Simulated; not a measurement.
Input (B3LYP-D3(BJ)/def2-TZVP):

Input:
```yaml
crystal:
  periodic: [false, false, false]
  atoms:
    - {symbol: Hf, position_ang: [0.00791884, -0.00123096, 0.02042725]}
    - {symbol: H, position_ang: [0.29126324, -1.70985463, 0.12650906]}
    - {symbol: H, position_ang: [-0.27442530, 1.70761338, -0.08628015]}
basis:
  gaussian:
    orbitals: def2-TZVP
hamiltonian:
  xc: b3lyp
  dispersion: d3bj
magnetization: {spin_polarized: true, initial_magnetization: 2}
relax: {f_tol: 0.002, max_steps: 150}
```

End of the output:

```
integrals: 0.01 GiB planned
461 factors; their error is unknown
mean field: 0.14 GiB planned
mean field -1335.85758922 eV, -49.0918609272 hartree, gradient 1.6e-6 eV, S^2 2.002094; 0 other end points of the search recorded, 0 dependent functions left out
the calculation of the forces begins
reference -1335.85780366 eV, -49.0918688076 hartree; 8, 6 occupied and 44, 46 virtual orbitals, 461 factors
relax step   7: F+E_penalty+E_count = -1335.90967372 eV  Δ(F+E_penalty+E_count) = -1.554e-1 eV  max|allowed force component| = 5.481e-1 eV/Å  Δτ_max = 0.1949 Å  (51 SCF iters, accepted)
these checks for a lower state are left out or cut short: starts, cluster_reference, orbital_swaps, neighbouring_geometries, increment
integrals: 0.01 GiB planned
461 factors; their error is unknown
mean field: 0.14 GiB planned
mean field evaluation 224: about -1335.8989 eV, gradient 1.7e-5 eV
mean field -1335.89885643 eV, -49.0933774690 hartree, gradient 2.5e-6 eV, S^2 2.002027; 0 other end points of the search recorded, 0 dependent functions left out
the calculation of the forces begins
reference -1335.89907026 eV, -49.0933853272 hartree; 8, 6 occupied and 44, 46 virtual orbitals, 461 factors
relax step   8: F+E_penalty+E_count = -1335.95113988 eV  Δ(F+E_penalty+E_count) = -4.147e-2 eV  max|allowed force component| = 5.465e-2 eV/Å  Δτ_max = 0.0868 Å  (53 SCF iters, accepted)
these checks for a lower state are left out or cut short: starts, cluster_reference, orbital_swaps, neighbouring_geometries, increment
integrals: 0.01 GiB planned
461 factors; their error is unknown
mean field: 0.14 GiB planned
mean field -1335.89960930 eV, -49.0934051365 hartree, gradient 2.0e-6 eV, S^2 2.002044; 0 other end points of the search recorded, 0 dependent functions left out
the calculation of the forces begins
reference -1335.89982300 eV, -49.0934129898 hartree; 8, 6 occupied and 44, 46 virtual orbitals, 461 factors
relax step   9: F+E_penalty+E_count = -1335.95185088 eV  Δ(F+E_penalty+E_count) = -7.110e-4 eV  max|allowed force component| = 3.574e-3 eV/Å  Δτ_max = 0.0128 Å  (49 SCF iters, accepted)
these checks for a lower state are left out or cut short: starts, cluster_reference, orbital_swaps, neighbouring_geometries, increment
integrals: 0.01 GiB planned
461 factors; their error is unknown
mean field: 0.14 GiB planned
mean field -1335.89961919 eV, -49.0934055000 hartree, gradient 4.1e-6 eV, S^2 2.002046; 0 other end points of the search recorded, 0 dependent functions left out
the calculation of the forces begins
reference -1335.89983288 eV, -49.0934133530 hartree; 8, 6 occupied and 44, 46 virtual orbitals, 461 factors
relax step  10: F+E_penalty+E_count = -1335.95185656 eV  Δ(F+E_penalty+E_count) = -5.675e-6 eV  max|allowed force component| = 1.910e-4 eV/Å  Δτ_max = 0.0013 Å  (43 SCF iters, accepted)
integrals: 0.01 GiB planned
461 factors; their error is unknown
mean field: 0.14 GiB planned
mean field evaluation 256: about -1335.8996 eV, gradient 4.1e-6 eV
mean field evaluation 288: about -1335.8077 eV, gradient 8.6e-1 eV
mean field -1335.89961919 eV, -49.0934055000 hartree, gradient 4.1e-6 eV, S^2 2.002046; 6 other end points of the search recorded, 0 dependent functions left out
the calculation of the forces begins
reference -1335.89983288 eV, -49.0934133530 hartree; 8, 6 occupied and 44, 46 virtual orbitals, 461 factors
Total energy: -1335.95207025 eV, -49.0953330408 hartree
Atom 0 at    -0.510613    -0.067325     0.337004 Å, force     0.000059     0.000020    -0.000038 eV/Å
Atom 1 at     0.533029    -1.571028    -0.038372 Å, force     0.000004    -0.000191     0.000028 eV/Å
Atom 2 at     0.002340     1.634880    -0.237976 Å, force    -0.000063     0.000171     0.000010 eV/Å
Dipole moment:    -0.360447    -0.045966     0.220066 e Å
```

This is an excited triplet: at this geometry the singlet lies 0.35 eV lower at CCSD(T)/CBS(def2-TZVPPD,def2-QZVPPD).
